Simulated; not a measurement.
Species: Ar III. Configuration: [Ne] 3s2 3p4 (the NIST ground configuration).

Method: Dirac Kohn-Sham, PBEsol, spin-unpolarised, spherical densities, finite nucleus; open shells are shared between the two j in proportion to 2j + 1; Fermi nuclear charge, rms radius 3.4274 fm; computed with a radial shooting solver on a logarithmic mesh with Libxc functionals.

Energy parts (hartree):
part                       energy
total                  -526.84581
kinetic                 530.00497
electron-nucleus      -1242.05876
Hartree                 214.38977
exchange-correlation    -29.18180

Orbitals (lengths in bohr, moments of r in powers of bohr; <r^-3> diverges for s and p1/2):
orbital,occ.,eigenvalue (hartree),<r^2>,<r^-3>,<r>
1s1/2,2,-115.6151,0.009906,-,0.08581
2s1/2,2,-11.99451,0.2035,-,0.4141
2p1/2,2,-9.59843,0.1747,-,0.3748
2p3/2,4,-9.51626,0.1768,125.4,0.3772
3s1/2,2,-1.85357,2.035,-,1.330
3p1/2,1.33333,-1.30497,2.502,-,1.462
3p3/2,2.66667,-1.29675,2.524,12.63,1.469
3d3/2,0,-0.53951,4.898,0.6947,1.994
3d5/2,0,-0.53908,4.906,0.6910,1.995
4s1/2,0,-0.47992,14.10,-,3.536

The highest occupied level is 3p3/2 at -35.286 eV. The electron density at the nucleus is 4328 e/bohr^3.

Timing: the run behind this took 0.08 s on one thread (processor not recorded).
